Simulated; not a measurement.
Total energies of AlMe2F (C₂H₆AlF) from the program at r2SCAN-D4/def2-TZVP, gas phase (1 Eh = 27.2114 eV = 2625.5 kJ/mol). The reference geometry is relaxed at PBE-D4/def2-SVP.

```csv
state,geometry,energy (Eh)
charge 0 singlet,reference,-422.15437
charge 1 doublet,reference,-421.79082
free Al atom (doublet),–,-242.33055
free C atom (triplet),–,-37.83292
free H atom (doublet),–,-0.49993
free F atom (doublet),–,-99.72763
```

Q: Work out the vertical ionisation energy to the doublet.

A: E(charge 1 doublet) − E(charge 0 singlet) = -421.79082 − (-422.15437) = 0.36355 Eh = 9.89 eV. For comparison, −ε of the highest occupied level is 6.93 eV at this level, 2.96 eV less.

Q: What is the binding energy per atom against free atoms?

A: Atoms: 1 × (-242.33055) + 2 × (-37.83292) + 6 × (-0.49993) + 1 × (-99.72763) = -420.72360 Eh. Binding: -420.72360 − (-422.15437) = 1.43077 Eh = 38.93 eV, or 3.89 eV for each of 10 atoms (no zero-point energy, no counterpoise term).

Of two timed runs behind this (r2SCAN-D4/def2-TZVP single point; inputs of 10 atoms), the shorter took 2.3 s of wall time and the longer 4.6 s, on 4 threads of Arm Neoverse V2. The hosts were shared, so the times are rough. The program was a development build.
